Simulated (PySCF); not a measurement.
C₆H₄Cl, charge +1, singlet, geometry from GFN2-xTB (a state made from the parent by changing its charge), with bond 8-3 at 2.0 times its length. Base run: B3LYP/STO-3G run with PySCF.

The PySCF input:
```python
from pyscf import gto, scf, dft

mol = gto.Mole()
mol.atom = '''
    Cl    1.93825069    1.04882747    0.02645322
    C     0.45458217    0.24089651    0.00614659
    C     0.46445102   -1.19249117   -0.00999275
    C    -0.76461497   -1.66688391   -0.02461017
    C    -2.01873151   -1.25018804   -0.02933668
    C    -1.96135740    0.16892572   -0.01285265
    C    -0.78457867    0.88006295    0.00404910
    H     2.31476880   -2.29437961   -0.00852903
    H    -2.94210276   -1.79994508   -0.04250556
    H    -2.92020087    0.67064053   -0.01439491
    H    -0.81607190    1.96074060    0.01603603
'''
mol.basis = 'sto-3g'
mol.charge = 1
mol.verbose = 4
mol.build()

mf = dft.RKS(mol)
mf.xc = 'b3lyp'
mf.kernel()
mf.analyze()
```

Variants of this job, named by their change:

```json
[
 {"change": "base", "ΔE vs base (mEh)": "0.000", "SCF cycles": "13", "outcome": "converged"},
 {"change": "level_shift = 0.3 (with mf.max_cycle = 100)", "ΔE vs base (mEh)": "0.000", "SCF cycles": "25", "outcome": "converged"},
 {"change": "init_guess = huckel", "ΔE vs base (mEh)": "0.000", "SCF cycles": "16", "outcome": "converged"},
 {"change": "diis_space = 2", "ΔE vs base (mEh)": "-", "SCF cycles": "50", "outcome": "not converged"},
 {"change": "conv_tol = 1e-11", "ΔE vs base (mEh)": "0.000", "SCF cycles": "16", "outcome": "converged"},
 {"change": "level_shift = 0.5 (with mf.max_cycle = 100)", "ΔE vs base (mEh)": "0.000", "SCF cycles": "37", "outcome": "converged"},
 {"change": "diis = off; damp = 0.3 (with mf.diis_start_cycle = 200; with mf.max_cycle = 150)", "ΔE vs base (mEh)": "-", "SCF cycles": "150", "outcome": "not converged"},
 {"change": "conv_tol = 1e-6", "ΔE vs base (mEh)": "0.000", "SCF cycles": "11", "outcome": "converged"},
 {"change": "init_guess = mod_huckel", "ΔE vs base (mEh)": "0.000", "SCF cycles": "17", "outcome": "converged"},
 {"change": "conv_tol_grad = 1e-3", "ΔE vs base (mEh)": "0.000", "SCF cycles": "13", "outcome": "converged"},
 {"change": "conv_tol = 1e-4", "ΔE vs base (mEh)": "0.127", "SCF cycles": "7", "outcome": "converged"},
 {"change": "conv_tol_grad = 1e-7", "ΔE vs base (mEh)": "0.000", "SCF cycles": "18", "outcome": "converged"},
 {"change": "init_guess = sap", "ΔE vs base (mEh)": "0.000", "SCF cycles": "25", "outcome": "converged"}
]
```
